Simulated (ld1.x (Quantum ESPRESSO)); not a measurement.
PBE PAW dataset for silicon (Si), scalar-relativistic all-electron reference.

The input file (ld1.x (Quantum ESPRESSO) 7.5):

```
&input
   title='Si', zed=14., rel=1, dft='PBE', iswitch=3,
   config='[Ne] 3s2 3p0 3d-2',
   nld=3, rlderiv=2.15, eminld=-4.0, emaxld=5.0, deld=0.02
 /
 &inputp
   pseudotype=3, lpaw=.true., tm=.true., lloc=-1, rcloc=1.65,
   nlcc=.true., new_core_ps=.true.,
   which_augfun='GAUSS', rmatch_augfun=1.40,
   file_pseudopw='Si.UPF', file_wfcaegen='ae.wfc', file_wfcncgen='nc.wfc', file_beta='beta', file_chi='chi', file_wfcusgen='us.wfc'
 /
5
3S  1  0   2.00   0.00  1.80  1.95  0.0
3S  1  0   0.00   1.50  1.80  1.95  0.0
3P  2  1   0.00   0.00  1.35  1.55  0.0
3P  2  1   0.00  -0.40  1.35  1.55  0.0
3D  3  2  -2.00  -0.15  1.30  1.65  0.0
 &test
   configts(1)='3s2 3p0'
 /
```

Command:

```bash
ld1.x < Si.in > Si.out
```

Output (shortened: banner, matrices, multipoles, cross overlaps and the repeated all-electron block are left out):

```
[... start of the log left out ...]
     s(1S/1S) =  1.000000  <r> =   0.1113  <r2> =    0.0167  r(max) =   0.0723
     s(2S/2S) =  1.000000  <r> =   0.5672  <r2> =    0.3844  r(max) =   0.4543
     s(2P/2P) =  1.000000  <r> =   0.5362  <r2> =    0.3626  r(max) =   0.3861
     s(3S/3S) =  1.000000  <r> =   1.9514  <r2> =    4.3633  r(max) =   1.6878
     s(3P/3P) =  1.000000  <r> =   2.2340  <r2> =    5.7808  r(max) =   1.9126

     ------------------------ End of All-electron run ------------------------

     --------------------- Generating PAW atomic setup --------------------

      Generating local potential from pseudized AE potential:
      Matching radius rcloc =   1.6500

      Local pseudo, rcloc= 1.667 Estimated cut-off energy=     8.13 Ry

      Computing core charge for nlcc:

       r > 1.15 : true rho core
      Core charge pseudized with two Bessel functions
      Integrated core pseudo-charge :   3.96
      Wfc-us  3S rcutus= 1.937  Estimated cut-off energy=    12.42 Ry
      Wfc-us  3S rcutus= 1.937  Estimated cut-off energy=    23.06 Ry
      Wfc-us  3P rcutus= 1.546  Estimated cut-off energy=    29.97 Ry
      Wfc-us  3P rcutus= 1.546  Estimated cut-off energy=    31.52 Ry
      Wfc-us  3D rcutus= 1.667  Estimated cut-off energy=    39.58 Ry

     Required augmentation: GAUSS   radius:    1.400000
     Message from routine us2paw:
     GAUSS augmentation functions are ususally harder than BESSEL; use BESSEL instead unless you have discontinuity in local potential

 %%%%%%%%%%%%%%%%%%%%%%%%%%%%%%%%%%%%%%%%%%%%%%%%%%%%%%%%%%%%%%%%%%%%%%%%%%%%%%
     Error in routine new_paw_hamiltonian (1):
     negative rho
 %%%%%%%%%%%%%%%%%%%%%%%%%%%%%%%%%%%%%%%%%%%%%%%%%%%%%%%%%%%%%%%%%%%%%%%%%%%%%%

     stopping ...
```

The run stopped because the spherical valence density built from the smooth waves and the augmentation charge turned negative at some radius.

The run took about 0.1 s on one core of a shared server CPU.
